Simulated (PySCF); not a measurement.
# Distorted geometries of [Au(CN)2]−

[Au(CN)2]− (singlet). PySCF 2.14.0, RKS B3LYP, Au def2-SVP with ECP60, C def2-SVP, N def2-SVP; non-relativistic Hamiltonian with scalar-relativistic core potentials where named; density fitting; no spin-orbit coupling. Relaxed geometry:

```xyz
5

Au    0.0000    0.0000    0.0000
C     0.0000    0.0000    2.0197
N     0.0000    0.0000    3.1877
C     0.0000    0.0000   -2.0197
N     0.0000    0.0000   -3.1877
```

Task: Order these distorted geometries by energy above the relaxed one, lowest first.
A.
```xyz
5

Au    0.0233    0.0239    0.0079
C    -0.0258    0.0043    2.0092
N    -0.0249    0.0403    3.2067
C    -0.0068   -0.0572   -1.9983
N     0.0343   -0.0114   -3.2255
```
B.
```xyz
5

Au   -0.0386    0.0726    0.1418
C    -0.0260   -0.0659    2.0612
N    -0.0143   -0.0751    3.2215
C     0.0783   -0.0810   -1.9787
N     0.0005    0.1494   -3.4457
```
C.
```xyz
5

Au    0.1248   -0.0445    0.0618
C    -0.1854   -0.0566    1.9194
N    -0.0565    0.0991    3.1976
C    -0.0162    0.0754   -2.0870
N     0.1332   -0.0735   -3.0918
```

Result: A (0.26 eV), C (2.84 eV), B (3.44 eV).

Task: Which forces (eV/Å) act in the one that lies 2.84 eV up?

Result: 
```
Au   -1.22   0.33  -3.34
C     1.84   1.20  11.95
N    -1.38  -1.25  -9.47
C    -2.69   3.32  27.18
N     3.46  -3.60 -26.33
```
Forces carry noise of the integration grid, about 0.01 to 0.03 eV/Å.

Time and hardware: 4 timed runs behind this (inputs of 5 atoms) took 3.7 to 12 s of wall time each, on 2 threads of Intel Xeon Platinum 8375C (Ice Lake). The hosts were shared with other jobs, which can slow a run.
